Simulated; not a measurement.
Values are calculated unless marked as measured or tabulated.
Species: Cl. Configuration: [Ne] 3s2 3p5 (the NIST ground configuration). Code: a radial shooting solver on a logarithmic mesh with Libxc functionals. Model: Dirac Kohn-Sham, LDA (Slater exchange, Perdew-Wang correlation), spin-unpolarised, spherical densities, finite nucleus; open shells fill j = l - 1/2 first; Fermi nuclear charge, rms radius 3.3654 fm.

Radial electron density D(r) = 4 pi r^2 rho(r):

```
   r/bohr * D(r) (the largest magnitude, 19.6, reaches the edge; | marks zero)
  0.00295 |*
 0.003326 |*
  0.00378 |*
 0.004262 | *
 0.004805 | *
 0.005418 |  *
 0.006158 |   *
 0.006943 |   *
 0.007828 |    *
 0.008826 |      *
  0.01003 |       *
  0.01131 |         *
  0.01275 |           *
  0.01449 |              *
  0.01634 |                 *
  0.01843 |                    *
  0.02077 |                        *
  0.02361 |                            *
  0.02662 |                                *
  0.03002 |                                    *
  0.03384 |                                         *
  0.03846 |                                             *
  0.04337 |                                                 *
   0.0489 |                                                    *
  0.05513 |                                                     *
  0.06266 |                                                      *
  0.07065 |                                                     *
  0.07966 |                                                   *
  0.09053 |                                                *
   0.1021 |                                            *
   0.1151 |                                         *
   0.1298 |                                      *
   0.1475 |                                    *
   0.1663 |                                     *
   0.1875 |                                       *
   0.2114 |                                           *
   0.2403 |                                                *
   0.2709 |                                                   *
   0.3054 |                                                     *
   0.3471 |                                                    *
   0.3914 |                                                *
   0.4413 |                                          *
   0.4976 |                                 *
   0.5655 |                         *
   0.6376 |                  *
   0.7189 |             *
   0.8106 |          *
   0.9212 |          *
    1.039 |          *
    1.171 |           *
     1.32 |            *
    1.501 |           *
    1.692 |          *
    1.908 |        *
    2.168 |      *
    2.445 |    *
    2.756 |  *
    3.108 | *
    3.532 |*
    3.983 *
     4.49 *
    5.063 *
    5.754 *
    6.488 *
```

D(r) has 3 maxima, at r = 0.0622, 0.313, 1.33 bohr, and minima at 0.151, 0.892 bohr, inside which lie 2.17, 10.37 electrons.

The calculation behind this took 0.05 s on one thread of Arm Neoverse V2. The host was shared, so the time is rough.
